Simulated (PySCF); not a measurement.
PySCF job for C₄H₇O, SMILES O=C([CH]C)C, multiplicity 2, PBE/def2-TZVP. The structure is a stationary point at TPSSh-D3(BJ)/def2-SVP. The isomer is the one that the SMILES or the coordinates give; other isomers of the formula were not compared. One conformer was computed; it need not be the lowest.

```python
import numpy as np
from pyscf import gto, scf, dft, lo
from pyscf.data import radii
from pyscf.prop.polarizability import uks as pol

mol = gto.M(
    atom='''
    C    -2.01283546    0.37069824   -0.04175117
    C    -0.65809756    0.43831697    0.56106961
    C     0.49682051   -0.14901412   -0.09321171
    C     1.84412704   -0.02864490    0.60050107
    O     0.38501331   -0.72755055   -1.18025528
    H    -1.97010395   -0.16770506   -0.99848097
    H    -2.42358785    1.38315207   -0.21015526
    H    -2.72326491   -0.14001193    0.63392336
    H    -0.52107991    0.94371572    1.52426960
    H     1.81144498   -0.49322095    1.59972787
    H     2.61061708   -0.52415167   -0.00863196
    H     2.11578089    1.03048922    0.74174272
    ''',
    basis='def2-TZVP',
    charge=0,
    spin=1,
    max_memory=1600,
    verbose=4,
)
mf = dft.UKS(mol, xc='pbe').density_fit(auxbasis='def2-universal-jkfit')
mf.grids.level = 3
mf.conv_tol = 1e-10
mf.max_cycle = 100
mf.kernel()
fine, coarse = mf.grids, dft.Grids(mol).set(level=1).build(with_non0tab=True)
for _ in range(3):  # follow internal instabilities
    mf.grids = coarse
    mo, _, stable, _ = mf.stability(return_status=True, nroots=4)
    mf.grids = fine
    if stable:
        break
    mf.kernel(mf.make_rdm1(mo, mf.mo_occ))
mf.analyze()

# [left out here: the lines that compute and print the populations, bond orders and multipoles]
```

Program output:

```
[...]
spin_pop of  9 H 2s        0.00005
spin_pop of  9 H 3s        0.00001
spin_pop of  9 H 2px       0.00003
spin_pop of  9 H 2py      -0.00000
spin_pop of  9 H 2pz       0.00000
spin_pop of  10 H 1s       -0.00095
spin_pop of  10 H 2s       -0.00009
spin_pop of  10 H 3s       -0.00000
spin_pop of  10 H 2px       0.00000
spin_pop of  10 H 2py       0.00001
spin_pop of  10 H 2pz       0.00000
spin_pop of  11 H 1s        0.00042
spin_pop of  11 H 2s        0.00005
spin_pop of  11 H 3s        0.00001
spin_pop of  11 H 2px       0.00003
spin_pop of  11 H 2py       0.00000
spin_pop of  11 H 2pz      -0.00000
 ** Mulliken Spin Density (per atom)  **
spin density of  0 C =     -0.02334
spin density of  1 C =      0.73500
spin density of  2 C =     -0.01992
spin density of  3 C =      0.00462
spin density of  4 O =      0.25095
spin density of  5 H =      0.00039
spin density of  6 H =      0.03631
spin density of  7 H =      0.03617
spin density of  8 H =     -0.02014
spin density of  9 H =      0.00046
spin density of  10 H =     -0.00103
spin density of  11 H =      0.00051
 ** Mulliken pop alpha/beta on meta-lowdin orthogonal AOs **
 ** Mulliken pop       alpha | beta **
pop of  0 C 1s        0.99992 | 0.99992
pop of  0 C 2s        0.51021 | 0.51549
pop of  0 C 3s        0.00132 | 0.00128
pop of  0 C 4s        0.00055 | 0.00057
pop of  0 C 5s        0.00002 | 0.00002
pop of  0 C 2px       0.51653 | 0.53086
pop of  0 C 2py       0.56265 | 0.56353
pop of  0 C 2pz       0.56544 | 0.56928
pop of  0 C 3px       0.00194 | 0.00192
pop of  0 C 3py       0.00113 | 0.00097
pop of  0 C 3pz       0.00117 | 0.00110
pop of  0 C 4px       0.00033 | 0.00035
pop of  0 C 4py       0.00010 | 0.00008
pop of  0 C 4pz       0.00014 | 0.00015
pop of  0 C 3dxy      0.00052 | 0.00013
pop of  0 C 3dyz      0.00048 | 0.00040
pop of  0 C 3dz^2     0.00047 | 0.00037
pop of  0 C 3dxz      0.00058 | 0.00053
pop of  0 C 3dx2-y2    0.00050 | 0.00053
pop of  0 C 4dxy      0.00009 | 0.00008
pop of  0 C 4dyz      0.00010 | 0.00008
pop of  0 C 4dz^2     0.00011 | 0.00009
pop of  0 C 4dxz      0.00014 | 0.00013
pop of  0 C 4dx2-y2    0.00006 | 0.00003
pop of  0 C 4f-3      0.00006 | 0.00005
pop of  0 C 4f-2      0.00015 | 0.00013
pop of  0 C 4f-1      0.00034 | 0.00034
pop of  0 C 4f+0      0.00010 | 0.00009
pop of  0 C 4f+1      0.00003 | 0.00002
pop of  0 C 4f+2      0.00024 | 0.00024
pop of  0 C 4f+3      0.00021 | 0.00021
pop of  1 C 1s        0.99992 | 0.99993
pop of  1 C 2s        0.54287 | 0.51154
pop of  1 C 3s        0.00157 | 0.00173
pop of  1 C 4s        0.00030 | 0.00026
pop of  1 C 5s        0.00003 | 0.00003
pop of  1 C 2px       0.52529 | 0.49395
pop of  1 C 2py       0.72273 | 0.21923
pop of  1 C 2pz       0.60307 | 0.43920
pop of  1 C 3px       0.00188 | 0.00178
pop of  1 C 3py       0.00515 | 0.00088
pop of  1 C 3pz       0.00307 | 0.00189
pop of  1 C 4px       0.00034 | 0.00037
pop of  1 C 4py       0.00021 | 0.00015
pop of  1 C 4pz       0.00033 | 0.00033
pop of  1 C 3dxy      0.00060 | 0.00029
pop of  1 C 3dyz      0.00050 | 0.00093
pop of  1 C 3dz^2     0.00039 | 0.00036
pop of  1 C 3dxz      0.00063 | 0.00052
pop of  1 C 3dx2-y2    0.00032 | 0.00064
pop of  1 C 4dxy      0.00011 | 0.00010
pop of  1 C 4dyz      0.00017 | 0.00015
pop of  1 C 4dz^2     0.00022 | 0.00018
pop of  1 C 4dxz      0.00009 | 0.00010
pop of  1 C 4dx2-y2    0.00015 | 0.00014
pop of  1 C 4f-3      0.00013 | 0.00016
pop of  1 C 4f-2      0.00007 | 0.00012
pop of  1 C 4f-1      0.00020 | 0.00033
pop of  1 C 4f+0      0.00018 | 0.00016
pop of  1 C 4f+1      0.00003 | 0.00004
pop of  1 C 4f+2      0.00024 | 0.00020
pop of  1 C 4f+3      0.00011 | 0.00017
pop of  2 C 1s        0.99993 | 0.99993
pop of  2 C 2s        0.46232 | 0.46798
pop of  2 C 3s        0.00362 | 0.00367
pop of  2 C 4s        0.00025 | 0.00026
pop of  2 C 5s        0.00008 | 0.00008
pop of  2 C 2px       0.49527 | 0.50349
pop of  2 C 2py       0.42531 | 0.42852
pop of  2 C 2pz       0.42998 | 0.43456
pop of  2 C 3px       0.00260 | 0.00271
pop of  2 C 3py       0.00231 | 0.00224
pop of  2 C 3pz       0.00523 | 0.00534
pop of  2 C 4px       0.00025 | 0.00025
pop of  2 C 4py       0.00017 | 0.00016
pop of  2 C 4pz       0.00040 | 0.00040
pop of  2 C 3dxy      0.00083 | 0.00070
pop of  2 C 3dyz      0.00110 | 0.00080
pop of  2 C 3dz^2     0.00154 | 0.00072
pop of  2 C 3dxz      0.00199 | 0.00177
pop of  2 C 3dx2-y2    0.00104 | 0.00054
pop of  2 C 4dxy      0.00009 | 0.00009
pop of  2 C 4dyz      0.00014 | 0.00013
pop of  2 C 4dz^2     0.00024 | 0.00023
pop of  2 C 4dxz      0.00020 | 0.00021
pop of  2 C 4dx2-y2    0.00016 | 0.00016
pop of  2 C 4f-3      0.00009 | 0.00012
pop of  2 C 4f-2      0.00021 | 0.00024
pop of  2 C 4f-1      0.00048 | 0.00048
pop of  2 C 4f+0      0.00027 | 0.00026
pop of  2 C 4f+1      0.00005 | 0.00005
pop of  2 C 4f+2      0.00032 | 0.00031
pop of  2 C 4f+3      0.00008 | 0.00008
pop of  3 C 1s        0.99992 | 0.99992
pop of  3 C 2s        0.52449 | 0.52493
pop of  3 C 3s        0.00129 | 0.00129
pop of  3 C 4s        0.00082 | 0.00084
pop of  3 C 5s        0.00005 | 0.00005
pop of  3 C 2px       0.53509 | 0.53528
pop of  3 C 2py       0.56685 | 0.56305
pop of  3 C 2pz       0.56132 | 0.56026
pop of  3 C 3px       0.00145 | 0.00147
pop of  3 C 3py       0.00109 | 0.00107
pop of  3 C 3pz       0.00148 | 0.00147
pop of  3 C 4px       0.00033 | 0.00035
pop of  3 C 4py       0.00008 | 0.00008
pop of  3 C 4pz       0.00023 | 0.00024
pop of  3 C 3dxy      0.00035 | 0.00018
pop of  3 C 3dyz      0.00037 | 0.00038
pop of  3 C 3dz^2     0.00052 | 0.00052
pop of  3 C 3dxz      0.00052 | 0.00045
pop of  3 C 3dx2-y2    0.00065 | 0.00059
pop of  3 C 4dxy      0.00013 | 0.00011
pop of  3 C 4dyz      0.00012 | 0.00011
pop of  3 C 4dz^2     0.00018 | 0.00014
pop of  3 C 4dxz      0.00016 | 0.00014
pop of  3 C 4dx2-y2    0.00012 | 0.00009
pop of  3 C 4f-3      0.00017 | 0.00017
pop of  3 C 4f-2      0.00010 | 0.00010
pop of  3 C 4f-1      0.00027 | 0.00027
pop of  3 C 4f+0      0.00018 | 0.00017
pop of  3 C 4f+1      0.00002 | 0.00002
pop of  3 C 4f+2      0.00025 | 0.00025
pop of  3 C 4f+3      0.00014 | 0.00013
pop of  4 O 1s        0.99996 | 0.99997
pop of  4 O 2s        0.85452 | 0.85136
pop of  4 O 3s        0.00433 | 0.00448
pop of  4 O 4s        0.00020 | 0.00020
pop of  4 O 5s        0.00003 | 0.00003
pop of  4 O 2px       0.92513 | 0.91796
pop of  4 O 2py       0.78498 | 0.60284
pop of  4 O 2pz       0.74844 | 0.69085
pop of  4 O 3px       0.00352 | 0.00373
pop of  4 O 3py       0.00129 | 0.00057
pop of  4 O 3pz       0.00093 | 0.00071
pop of  4 O 4px       0.00010 | 0.00010
pop of  4 O 4py       0.00005 | 0.00002
pop of  4 O 4pz       0.00007 | 0.00006
pop of  4 O 3dxy      0.00030 | 0.00025
pop of  4 O 3dyz      0.00245 | 0.00236
pop of  4 O 3dz^2     0.00239 | 0.00229
pop of  4 O 3dxz      0.00087 | 0.00086
pop of  4 O 3dx2-y2    0.00038 | 0.00035
pop of  4 O 4dxy      0.00002 | 0.00001
pop of  4 O 4dyz      0.00017 | 0.00016
pop of  4 O 4dz^2     0.00014 | 0.00012
pop of  4 O 4dxz      0.00005 | 0.00005
pop of  4 O 4dx2-y2    0.00001 | 0.00001
pop of  4 O 4f-3      0.00002 | 0.00001
pop of  4 O 4f-2      0.00002 | 0.00003
pop of  4 O 4f-1      0.00018 | 0.00021
pop of  4 O 4f+0      0.00010 | 0.00009
pop of  4 O 4f+1      0.00004 | 0.00004
pop of  4 O 4f+2      0.00006 | 0.00006
pop of  4 O 4f+3      0.00002 | 0.00001
pop of  5 H 1s        0.42302 | 0.42257
pop of  5 H 2s        0.00266 | 0.00273
pop of  5 H 3s        0.00152 | 0.00153
pop of  5 H 2px       0.00009 | 0.00009
pop of  5 H 2py       0.00011 | 0.00008
pop of  5 H 2pz       0.00024 | 0.00024
pop of  6 H 1s        0.44602 | 0.40997
pop of  6 H 2s        0.00202 | 0.00188
pop of  6 H 3s        0.00126 | 0.00121
pop of  6 H 2px       0.00009 | 0.00009
pop of  6 H 2py       0.00027 | 0.00021
pop of  6 H 2pz       0.00007 | 0.00005
pop of  7 H 1s        0.44597 | 0.41007
pop of  7 H 2s        0.00202 | 0.00188
pop of  7 H 3s        0.00126 | 0.00121
pop of  7 H 2px       0.00016 | 0.00018
pop of  7 H 2py       0.00009 | 0.00009
pop of  7 H 2pz       0.00018 | 0.00008
pop of  8 H 1s        0.42633 | 0.44674
pop of  8 H 2s        0.00215 | 0.00229
pop of  8 H 3s        0.00140 | 0.00129
pop of  8 H 2px       0.00007 | 0.00006
pop of  8 H 2py       0.00036 | 0.00010
pop of  8 H 2pz       0.00036 | 0.00032
pop of  9 H 1s        0.43081 | 0.43044
pop of  9 H 2s        0.00195 | 0.00190
pop of  9 H 3s        0.00121 | 0.00120
pop of  9 H 2px       0.00008 | 0.00005
pop of  9 H 2py       0.00009 | 0.00009
pop of  9 H 2pz       0.00025 | 0.00025
pop of  10 H 1s        0.42669 | 0.42764
pop of  10 H 2s        0.00270 | 0.00279
pop of  10 H 3s        0.00137 | 0.00137
pop of  10 H 2px       0.00014 | 0.00014
pop of  10 H 2py       0.00008 | 0.00007
pop of  10 H 2pz       0.00012 | 0.00011
pop of  11 H 1s        0.43067 | 0.43024
pop of  11 H 2s        0.00195 | 0.00190
pop of  11 H 3s        0.00121 | 0.00120
pop of  11 H 2px       0.00010 | 0.00007
pop of  11 H 2py       0.00027 | 0.00026
pop of  11 H 2pz       0.00005 | 0.00005
In total            20.00000 | 19.00000
 [note: PySCF takes these on meta-Lowdin orbitals]
 ** Mulliken atomic charges   ( Nelec_alpha | Nelec_beta ) **
charge of  0C =     -0.35461  (     3.16564      3.18897 )
charge of  1C =     -0.08677  (     3.41089      2.67588 )
charge of  2C =      0.30699  (     2.83655      2.85647 )
charge of  3C =     -0.39287  (     3.19875      3.19412 )
charge of  4O =     -0.41054  (     4.33075      4.07979 )
charge of  5H =      0.14511  (     0.42764      0.42725 )
charge of  6H =      0.13686  (     0.44973      0.41342 )
charge of  7H =      0.13681  (     0.44968      0.41351 )
charge of  8H =      0.11853  (     0.43066      0.45080 )
charge of  9H =      0.13169  (     0.43439      0.43392 )
charge of  10H =      0.13677  (     0.43110      0.43213 )
charge of  11H =      0.13202  (     0.43424      0.43373 )
Dipole moment(X, Y, Z, Debye): -0.59848,  1.48531,  2.47230
Mulliken charges [-0.3355 -0.0997  0.1556 -0.3559 -0.2856  0.1551  0.13    0.13    0.1219
  0.1248  0.1344  0.125 ] spin [-0.0354  0.7716 -0.023  -0.0025  0.2473 -0.0014  0.0375  0.0374 -0.0323
  0.0014 -0.002   0.0015]
lowdin charges [-0.3053 -0.0927 -0.4095 -0.2793  0.1236  0.1401  0.141   0.1409  0.1371
  0.1352  0.1335  0.1355] spin [ 5.500e-02  5.876e-01  8.090e-02  3.400e-03  2.178e-01 -1.000e-04
  2.660e-02  2.650e-02  2.000e-04  1.400e-03 -6.000e-04  1.400e-03]
meta_lowdin charges [-0.3546 -0.0868  0.307  -0.3929 -0.4105  0.1451  0.1369  0.1368  0.1185
  0.1317  0.1368  0.132 ] spin [-2.33e-02  7.35e-01 -1.99e-02  4.60e-03  2.51e-01  4.00e-04  3.63e-02
  3.62e-02 -2.01e-02  5.00e-04 -1.00e-03  5.00e-04]
bond order C1-C2: Mayer 1.054, Wiberg (Lowdin) 1.405
bond order C1-C3: Mayer 0.012, Wiberg (Lowdin) 0.175
bond order C2-C3: Mayer 1.182, Wiberg (Lowdin) 1.426
bond order C2-C4: Mayer -0.032, Wiberg (Lowdin) 0.173
bond order C3-C4: Mayer 0.977, Wiberg (Lowdin) 1.243
bond order C2-O5: Mayer 0.040, Wiberg (Lowdin) 0.270
bond order C3-O5: Mayer 1.989, Wiberg (Lowdin) 2.497
bond order C4-O5: Mayer -0.040, Wiberg (Lowdin) 0.175
bond order C1-H6: Mayer 0.950, Wiberg (Lowdin) 0.881
bond order C1-H7: Mayer 0.937, Wiberg (Lowdin) 0.874
bond order C2-H7: Mayer 0.019, Wiberg (Lowdin) 0.102
bond order C1-H8: Mayer 0.938, Wiberg (Lowdin) 0.874
bond order C2-H8: Mayer 0.019, Wiberg (Lowdin) 0.102
bond order C2-H9: Mayer 0.934, Wiberg (Lowdin) 0.855
bond order C4-H10: Mayer 0.943, Wiberg (Lowdin) 0.887
bond order C4-H11: Mayer 0.970, Wiberg (Lowdin) 0.896
bond order C4-H12: Mayer 0.942, Wiberg (Lowdin) 0.887
dipole / D [-0.5985  1.4853  2.4723] traceless quadrupole (Buckingham) / D A [[ 4.4879 -0.0708  1.3984]
 [-0.0708 -1.0678 -2.2505]
 [ 1.3984 -2.2505 -3.42  ]]
ESP charges [-0.4487 -0.0629  0.5769 -0.6146 -0.472   0.1509  0.1494  0.1496  0.0888
  0.1496  0.1821  0.1507]
Isotropic polarizability 54.7411086004
Polarizability anisotropy 21.2164598388
 [note: both in bohr^3. PySCF forms this anisotropy from the diagonal elements only; the off-diagonal ones (xy -4.97, xz 1.09, yz 6.50) are left out, so the true, rotation-invariant anisotropy is larger]
```

The run converged.
